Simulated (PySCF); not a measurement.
Ground-state electric properties of a mixed set of molecules.

All values: CAM-B3LYP/def2-SVPD (PySCF) at GFN2-xTB geometries, gas phase, one conformer each. Core orbitals are frozen in the response; Δα² is half the sum of the squared differences of the principal polarisabilities.

(1) Rank by HOMO–LUMO gap, lowest first.
A. `O[SiH2]O[SiH2]CCF`
B. `C(C)O[Si@@H](F)O[SiH3]`
C. `FC[SiH2]OCO[SiH3]`
D. `COC[Si@@H](F)O[SiH3]`

(2) Rank by polarisability anisotropy Δα, highest first.
A. `[OH:1][SiH2:2][O:3][SiH2:4][CH2:5][CH2:6][F:7]` with H–O1–Si2–O3 -38°, O1–Si2–O3–Si4 -28°, Si2–O3–Si4–C5 21°, O3–Si4–C5–C6 70°, Si4–C5–C6–F7 -64°
B. `[OH:1][SiH:2]([OH:3])[C@H:4]([SiH3:5])[CH2:6][F:7]` with H–O1–Si2–O3 32°, O1–Si2–O3–H 163°, O1–Si2–C4–Si5 -60°, Si2–C4–C6–F7 58°
C. `[CH3:1][CH2:2][O:3][SiH2:4][O:5][SiH2:6][F:7]` with C1–C2–O3–Si4 178°, C2–O3–Si4–O5 178°, O3–Si4–O5–Si6 41°, Si4–O5–Si6–F7 97°
D. `[CH3:1][CH2:2][O:3][Si@@H:4]([F:5])[O:6][SiH3:7]` with C1–C2–O3–Si4 -52°, C2–O3–Si4–F5 68°, O3–Si4–O6–Si7 -70°
E. `[F:1][SiH2:2][O:3][CH2:4][O:5][CH2:6][SiH3:7]` with F1–Si2–O3–C4 -60°, Si2–O3–C4–O5 -170°, O3–C4–O5–C6 -67°, C4–O5–C6–Si7 178°

(3) Rank by dipole moment, highest first.
A. `[F:1][SiH2:2][O:3][CH2:4][O:5][CH2:6][SiH3:7]` with F1–Si2–O3–C4 -60°, Si2–O3–C4–O5 -170°, O3–C4–O5–C6 -67°, C4–O5–C6–Si7 178°
B. `[CH3:1][CH2:2][O:3][Si@@H:4]([F:5])[O:6][SiH3:7]` with C1–C2–O3–Si4 -52°, C2–O3–Si4–F5 68°, O3–Si4–O6–Si7 -70°
C. `[OH:1][SiH2:2][O:3][SiH2:4][CH2:5][CH2:6][F:7]` with H–O1–Si2–O3 -38°, O1–Si2–O3–Si4 -28°, Si2–O3–Si4–C5 21°, O3–Si4–C5–C6 70°, Si4–C5–C6–F7 -64°
D. `[F:1][CH2:2][SiH2:3][O:4][CH2:5][O:6][SiH3:7]` with F1–C2–Si3–O4 -179°, C2–Si3–O4–C5 -176°, Si3–O4–C5–O6 151°, O4–C5–O6–Si7 1°
E. `[OH:1][SiH:2]([OH:3])[C@H:4]([SiH3:5])[CH2:6][F:7]` with H–O1–Si2–O3 32°, O1–Si2–O3–H 163°, O1–Si2–C4–Si5 -60°, Si2–C4–C6–F7 58°
F. `[CH3:1][O:2][CH2:3][Si@@H:4]([F:5])[O:6][SiH3:7]` with C1–O2–C3–Si4 -174°, O2–C3–Si4–F5 -89°, C3–Si4–O6–Si7 -13°

Answers

(1) C (10.14 eV), D (10.42 eV), A (10.76 eV), B (11.16 eV).

(2) E (3.81 Å³), D (2.55 Å³), C (2.29 Å³), B (1.94 Å³), A (1.70 Å³).

(3) F (3.23 D), C (2.97 D), B (1.62 D), E (1.19 D), D (0.86 D), A (0.26 D).

All values together:

```tsv
SMILES	formula	μ (D)	HOMO (eV)	LUMO (eV)	α (Å³)	Δα (Å³)	electrons	α per electron (Å³)
FC[SiH2]OCO[SiH3]	C2H9FO2Si2	0.86	-9.44	0.70	12.30	2.42	74	0.166
CCO[Si@@H](F)O[SiH3]	C2H9FO2Si2	1.62	-10.13	1.03	11.65	2.55	74	0.157
F[SiH2]OCOC[SiH3]	C2H9FO2Si2	0.26	-9.75	1.02	12.55	3.81	74	0.170
O[SiH](O)[C@H]([SiH3])CF	C2H9FO2Si2	1.19	-9.40	0.91	12.25	1.94	74	0.165
COC[Si@@H](F)O[SiH3]	C2H9FO2Si2	3.23	-9.41	1.01	11.92	2.21	74	0.161
CCO[SiH2]O[SiH2]F	C2H9FO2Si2	2.85	-9.71	1.11	11.71	2.29	74	0.158
O[SiH2]O[SiH2]CCF	C2H9FO2Si2	2.97	-9.72	1.04	11.91	1.70	74	0.161
```

Conformers: `[F:1][CH2:2][SiH2:3][O:4][CH2:5][O:6][SiH3:7]` with F1–C2–Si3–O4 -179°, C2–Si3–O4–C5 -176°, Si3–O4–C5–O6 151°, O4–C5–O6–Si7 1°; `[CH3:1][CH2:2][O:3][Si@@H:4]([F:5])[O:6][SiH3:7]` with C1–C2–O3–Si4 -52°, C2–O3–Si4–F5 68°, O3–Si4–O6–Si7 -70°; `[F:1][SiH2:2][O:3][CH2:4][O:5][CH2:6][SiH3:7]` with F1–Si2–O3–C4 -60°, Si2–O3–C4–O5 -170°, O3–C4–O5–C6 -67°, C4–O5–C6–Si7 178°; `[OH:1][SiH:2]([OH:3])[C@H:4]([SiH3:5])[CH2:6][F:7]` with H–O1–Si2–O3 32°, O1–Si2–O3–H 163°, O1–Si2–C4–Si5 -60°, Si2–C4–C6–F7 58°; `[CH3:1][O:2][CH2:3][Si@@H:4]([F:5])[O:6][SiH3:7]` with C1–O2–C3–Si4 -174°, O2–C3–Si4–F5 -89°, C3–Si4–O6–Si7 -13°; `[CH3:1][CH2:2][O:3][SiH2:4][O:5][SiH2:6][F:7]` with C1–C2–O3–Si4 178°, C2–O3–Si4–O5 178°, O3–Si4–O5–Si6 41°, Si4–O5–Si6–F7 97°; `[OH:1][SiH2:2][O:3][SiH2:4][CH2:5][CH2:6][F:7]` with H–O1–Si2–O3 -38°, O1–Si2–O3–Si4 -28°, Si2–O3–Si4–C5 21°, O3–Si4–C5–C6 70°, Si4–C5–C6–F7 -64°.

Run times: 7 timed runs behind this (TDDFT CAM-B3LYP/def2-SVPD; inputs of 16 atoms) took 1.7 to 2.1 min of wall time each (median 1.8 min), on one thread of Arm Neoverse N1. The hosts were shared, so the times are rough.
